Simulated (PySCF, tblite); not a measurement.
Isomers of C2H9ClSSi3, one GFN2-xTB conformer each. Single-point energies are computed at PBE0/pcSseg-1 (PySCF, gas phase, no added dispersion term), electronic only.

| SMILES | GFN2-xTB relative energy (kJ/mol) |
| --- | --- |
| Cl[SiH2][Si@@H]1C[SiH2]CS1 | 7.2 |
| [SiH3][C@@H]1CS[Si@H]1[SiH2]Cl | 19.5 |
| CS[Si@@H]1C[SiH2][Si@H]1Cl | 95.3 |
| C=C[Si@@H](Cl)[SiH2]S[SiH3] | 0.0 |

Conformers: `[Cl:1][SiH2:2][Si@@H:3]1[CH2:4][SiH2:5][CH2:6][S:7]1` with Cl1–Si2–Si3–C4 -69°, Si2–Si3–C4–Si5 -121°, Si3–C4–Si5–C6 -19°, C4–Si5–C6–S7 40°, Si5–C6–S7–Si3 -40°; `[SiH3:1][C@@H:2]1[CH2:3][S:4][Si@H:5]1[SiH2:6][Cl:7]` with S4–Si5–Si6–Cl7 -179°, Si1–C2–C3–S4 -133°, C2–C3–S4–Si5 7°, C3–S4–Si5–Si6 -123°, Si1–C2–Si5–S4 128°; `[CH3:1][S:2][Si@@H:3]1[CH2:4][SiH2:5][Si@H:6]1[Cl:7]` with C1–S2–Si3–C4 168°; `[CH2:1]=[CH:2][Si@@H:3]([Cl:4])[SiH2:5][S:6][SiH3:7]` with C1–C2–Si3–Cl4 -154°, C2–Si3–Si5–S6 61°, Si3–Si5–S6–Si7 167°.

Question: What does PBE0/pcSseg-1 give for the same structures?

Answer: 
```csv
SMILES,PBE0/pcSseg-1 E (Eh),PBE0/pcSseg-1 (kJ/mol),GFN2-xTB (kJ/mol),point group
Cl[SiH2][Si@@H]1C[SiH2]CS1,-1807.75464,0.0,7.2,C1
CS[Si@@H]1C[SiH2][Si@H]1Cl,-1807.73576,49.6,95.3,C1
C=C[Si@@H](Cl)[SiH2]S[SiH3],-1807.72875,68.0,0.0,C1
[SiH3][C@@H]1CS[Si@H]1[SiH2]Cl,-1807.71539,103.1,19.5,C1
```

GFN2-xTB puts C=C[Si@@H](Cl)[SiH2]S[SiH3] lowest instead; measured from each level's own lowest isomer, the values differ by up to 83.6 kJ/mol ([SiH3][C@@H]1CS[Si@H]1[SiH2]Cl: 19.5 against 103.1). As drawn, the highest has a four-membered ring, which the lowest lacks.

Question: Which frontier levels, dipoles and rotational constants go with these structures?

Answer: 
```json
{"SMILES": "Cl[SiH2][Si@@H]1C[SiH2]CS1", "HOMO (eV, PBE0/pcSseg-1)": "-6.82", "LUMO (eV)": "-0.83", "dipole (D)": "2.06", "A, B, C (MHz)": "2079, 521.8, 447.6"}
{"SMILES": "CS[Si@@H]1C[SiH2][Si@H]1Cl", "HOMO (eV, PBE0/pcSseg-1)": "-6.75", "LUMO (eV)": "-1.53", "dipole (D)": "0.46", "A, B, C (MHz)": "1310, 691.9, 508.2"}
{"SMILES": "C=C[Si@@H](Cl)[SiH2]S[SiH3]", "HOMO (eV, PBE0/pcSseg-1)": "-7.41", "LUMO (eV)": "-1.08", "dipole (D)": "1.49", "A, B, C (MHz)": "1859, 466.5, 388.2"}
{"SMILES": "[SiH3][C@@H]1CS[Si@H]1[SiH2]Cl", "HOMO (eV, PBE0/pcSseg-1)": "-6.83", "LUMO (eV)": "-1.29", "dipole (D)": "1.35", "A, B, C (MHz)": "1336, 610.7, 445.1"}
```

Question: What happens when harmonic zero-point energies from GFN2-xTB frequencies are added?

Answer: 
| SMILES | ZPE (kJ/mol) | electronic (kJ/mol) | with ZPE (kJ/mol) |
| --- | --- | --- | --- |
| Cl[SiH2][Si@@H]1C[SiH2]CS1 | 258.5 | 0.0 | 0.0 |
| CS[Si@@H]1C[SiH2][Si@H]1Cl | 261.4 | 49.6 | 52.4 |
| C=C[Si@@H](Cl)[SiH2]S[SiH3] | 247.6 | 68.0 | 57.1 |
| [SiH3][C@@H]1CS[Si@H]1[SiH2]Cl | 253.0 | 103.1 | 97.6 |

The zero-point energies span 13.8 kJ/mol. The order is unchanged.

Wall times with 16 atoms in the input: PBE0/pcSseg-1 NMR shielding in PySCF (4 runs), 31 to 65 s each. They ran on one thread of Arm Neoverse N1 or Arm Neoverse V2. The times give a sense of scale. The hosts were shared with other jobs, which can slow a run.
